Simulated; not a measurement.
Species: the ytterbium ion Yb2+. Configuration: [Xe] 4f13.5 6p0.5 (fractional occupations, a model configuration).

All-electron calculation, scalar-relativistic Kohn-Sham, exchange-only LDA, spin-polarised, spherical densities, finite nucleus; open shells are filled with parallel spins first (spin-orbit coupling, left out, can overturn this in heavy ions); Fermi nuclear charge, rms radius 5.3108 fm. Program: a radial shooting solver on a logarithmic mesh with Libxc functionals.

Energy parts (eV):
total: -382091.00
kinetic: 416336.68
electron-nucleus: -939679.15
Hartree: 148772.20
exchange: -7520.73

Orbitals (lengths in bohr, moments of r in powers of bohr; r(90%) holds 90 % of the orbital's charge):
orbital  occ.  eigenvalue (eV)   <1/r>      <r^2>  r(90%)
1s up       1        -61190.31   80.55  0.0005307  0.0357
1s down     1        -61190.31   80.55  0.0005307  0.0357
2s up       1        -10383.85   18.78   0.008222   0.129
2s down     1        -10383.84   18.78   0.008222   0.129
2p up       3        -9159.429   17.25   0.006718   0.121
2p down     3        -9159.418   17.25   0.006718   0.121
3s up       1        -2354.516   6.937    0.05381   0.318
3s down     1        -2354.267   6.937    0.05380   0.318
3p up       3        -1985.281   6.461    0.05428   0.324
3p down     3        -1985.033   6.461    0.05427   0.324
3d up       5        -1534.212   6.121    0.04515   0.305
3d down     5        -1534.018   6.121    0.04514   0.305
4s up       1        -477.7202   2.937     0.2691   0.702
4s down     1        -477.2262   2.937     0.2691   0.702
4p up       3        -356.3754   2.680     0.3059   0.755
4p down     3        -355.8896   2.680     0.3059   0.755
4d up       5        -196.4884   2.369     0.3641   0.842
4d down     5        -196.0128   2.369     0.3642   0.842
5s up       1         -72.5569   1.108      1.617    1.73
5s down     1         -72.2968   1.107      1.619    1.73
5p up       3         -44.5463  0.9176      2.304    2.10
5p down     3         -44.3187  0.9176      2.298    2.09
4f up       7         -21.5766   1.762     0.7697    1.31
4f down   6.5         -21.1426   1.760     0.7704    1.32
6p up     0.5         -11.6506  0.3143      17.80    5.73
6p down     0         -10.1803  0.3208      17.69    5.76

The highest occupied level is 6p up at -11.651 eV. The density falls to 0.001 e/bohr^3 at r = 3.87 bohr.

The calculation behind this needed 0.36 s of wall time on one thread (processor not recorded).
